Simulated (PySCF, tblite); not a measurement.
Isomers of C5H9ClSSi. All values are computed: GFN2-xTB (tblite) harmonic vibrations without scaling, gas phase. Against measured fundamentals such values can be off by several per cent, at times by over 20. Modes of hydrogen on silicon can be 10 to 20 % off. One conformer each.

Electronic energies: PBE0/pcSseg-1 single points on the GFN2-xTB geometries (PySCF, gas phase).

```
                SMILES  electronic energy, lowest = 0 (kcal/mol)
  C=C/C=C(/C)S[SiH2]Cl                                       7.3
 CSC1=C[Si@@](C)(Cl)C1                                       1.1
    Cl[Si@H]1SCC12CCC2                                       0.0
C=C/C(C)=C(/Cl)S[SiH3]                                      47.9
```

Problem. How do GFN2-xTB zero-point energies change the relative energies?

Solution. 
```
                SMILES  ZPE (kcal/mol)  of it from modes above 1550 cm⁻¹  electronic (kcal/mol)  with ZPE, lowest = 0 (kcal/mol)  lowest mode (cm⁻¹)  rings
    Cl[Si@H]1SCC12CCC2            80.8                              37.6                    0.0                              1.0                  45      2
 CSC1=C[Si@@](C)(Cl)C1            78.7                              41.4                    1.1                              0.0                  48      1
  C=C/C=C(/C)S[SiH2]Cl            75.9                              42.0                    7.3                              3.4                  18      0
C=C/C(C)=C(/Cl)S[SiH3]            74.3                              41.0                   47.9                             42.4                  12      0
```

The zero-point energies span 6.5 kcal/mol, from `C=C/C(C)=C(/Cl)S[SiH3]` to `Cl[Si@H]1SCC12CCC2`. With it `CSC1=C[Si@@](C)(Cl)C1` becomes the lowest.

Problem. And how do the electronic energies of GFN2-xTB itself compare?

Solution. `Cl[Si@H]1SCC12CCC2` 0.0; `CSC1=C[Si@@](C)(Cl)C1` 43.1; `C=C/C=C(/C)S[SiH2]Cl` 13.9; `C=C/C(C)=C(/Cl)S[SiH3]` 36.7 kcal/mol, lowest = 0. Against the energies above, taken from the same isomer `Cl[Si@H]1SCC12CCC2`, the largest difference is 42.0 kcal/mol.

Wall times with 17 atoms in the input: PBE0/pcSseg-1 NMR shielding in PySCF (4 runs), 67 to 86 s each. They ran on one thread of Arm Neoverse N1. Each time covers all that its run computed. The hosts were shared with other jobs.
